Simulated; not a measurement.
Reaction (redistribution): `[SiH3][SbH2]` + `C[CH2][In]([Cl])[Cl]` → `CC[SiH2][SbH2]` + `[Cl][InH][Cl]`

Isolated molecules relaxed with PBE0-D4/def2-TZVP; ΔE leaves out vibrations. CCSD(T)/CBS is the MP2 limit (def2-TZVPP, def2-QZVPP) plus CCSD(T) − MP2 in def2-TZVPP, frozen cores. Functionals use def2-TZVPP. B3LYP here is the variant with VWN-RPA as its local correlation; programs differ in this. def2 core potentials past Kr. For In, Sb outer-core shells are correlated without core-valence functions, which leaves a few kJ/mol of doubt a bond. One conformer a species, not always the lowest.

```json
{"level": "PBE-D4", "ΔE (kJ/mol)": "-5.3", "difference from CCSD(T)/CBS": "-2.0"}
{"level": "r2SCAN-D4", "ΔE (kJ/mol)": "-7.2", "difference from CCSD(T)/CBS": "-3.9"}
{"level": "PBE0-D4", "ΔE (kJ/mol)": "-9.3", "difference from CCSD(T)/CBS": "-6.0"}
{"level": "B3LYP-D4", "ΔE (kJ/mol)": "-5.6", "difference from CCSD(T)/CBS": "-2.3"}
{"level": "ωB97X-V", "ΔE (kJ/mol)": "-9.7", "difference from CCSD(T)/CBS": "-6.4"}
{"level": "ωB97M-V", "ΔE (kJ/mol)": "-10.9", "difference from CCSD(T)/CBS": "-7.6"}
{"level": "B2PLYP", "ΔE (kJ/mol)": "-1.3", "difference from CCSD(T)/CBS": "2.0"}
{"level": "PBE", "ΔE (kJ/mol)": "-2.1", "difference from CCSD(T)/CBS": "1.2"}
{"level": "r2SCAN", "ΔE (kJ/mol)": "-6.4", "difference from CCSD(T)/CBS": "-3.1"}
{"level": "PBE0", "ΔE (kJ/mol)": "-6.5", "difference from CCSD(T)/CBS": "-3.2"}
{"level": "B3LYP", "ΔE (kJ/mol)": "-0.4", "difference from CCSD(T)/CBS": "2.9"}
{"level": "HF/def2-TZVPP", "ΔE (kJ/mol)": "-9.3", "difference from CCSD(T)/CBS": "-6.0"}
{"level": "MP2/def2-TZVPP", "ΔE (kJ/mol)": "-0.6", "difference from CCSD(T)/CBS": "2.7"}
{"level": "SCS-MP2/def2-TZVPP", "ΔE (kJ/mol)": "-0.7", "difference from CCSD(T)/CBS": "2.6"}
{"level": "CCSD/def2-TZVPP", "ΔE (kJ/mol)": "-4.5", "difference from CCSD(T)/CBS": "-1.2"}
{"level": "CCSD(T)/def2-TZVPP", "ΔE (kJ/mol)": "-3.4", "difference from CCSD(T)/CBS": "-0.1"}
{"level": "HF/def2-QZVPP", "ΔE (kJ/mol)": "-9.6", "difference from CCSD(T)/CBS": "-6.3"}
{"level": "MP2/def2-QZVPP", "ΔE (kJ/mol)": "-0.6", "difference from CCSD(T)/CBS": "2.7"}
{"level": "SCS-MP2/def2-QZVPP", "ΔE (kJ/mol)": "-1.0", "difference from CCSD(T)/CBS": "2.3"}
{"level": "HF/CBS(def2)", "ΔE (kJ/mol)": "-9.6", "difference from CCSD(T)/CBS": "-6.3"}
{"level": "MP2/CBS(def2)", "ΔE (kJ/mol)": "-0.4", "difference from CCSD(T)/CBS": "2.9"}
{"level": "CCSD/CBS(def2)", "ΔE (kJ/mol)": "-4.3", "difference from CCSD(T)/CBS": "-1.0"}
{"level": "CCSD(T)/CBS", "ΔE (kJ/mol)": "-3.3", "difference from CCSD(T)/CBS": "0"}
```

Largest T1 diagnostic among the species: 0.014.

In def2-TZVPP, CCSD(T) changes the Hartree–Fock value by +5.9 kJ/mol (the triples alone add +1.1 kJ/mol) and MP2 changes it by +8.8 kJ/mol. The D4 term adds −5.2 kJ/mol with B3LYP and −2.8 kJ/mol with PBE0; it sums over pairs of atoms, weighted by their polarisabilities, and B3LYP, whose exchange is more repulsive, gets the larger term. From PBE to PBE0 (25 % exact exchange), in def2-TZVPP and without D4, ΔE moves by −4.4 kJ/mol.

CCSD(T)/CBS has its own doubt, a few kJ/mol and more with outer-core shells, so smaller differences from it don't rank the levels.

Wall-clock times of runs on species here (4 to 13 atoms): PBE-D4/def2-TZVPP single point (4 runs), 1.5 to 8 s each on 2 to 4 threads; r2SCAN-D4/def2-TZVPP single point (4 runs), 2.7 to 18 s each on 2 to 4 threads; wB97X-V/def2-TZVPP single point (4 runs), 4 to 33 s each on 2 to 4 threads; wB97M-V/def2-TZVPP single point (4 runs), 6 to 33 s each on 2 to 4 threads; CCSD(T)/def2-TZVPP single point (4 runs), 12 s to 2.5 min each on 2 to 4 threads, plus one NVIDIA H100 GPU for one of the runs; PBE0-D4/def2-TZVP vibrational analysis (3 runs), 38 to 92 s each on 2 threads, plus one NVIDIA H100 GPU for one of the runs. They ran on AMD EPYC 7R13 or Intel Xeon Platinum 8581C (where recorded). Some hosts and some GPUs were shared with other jobs. The program was a development build.
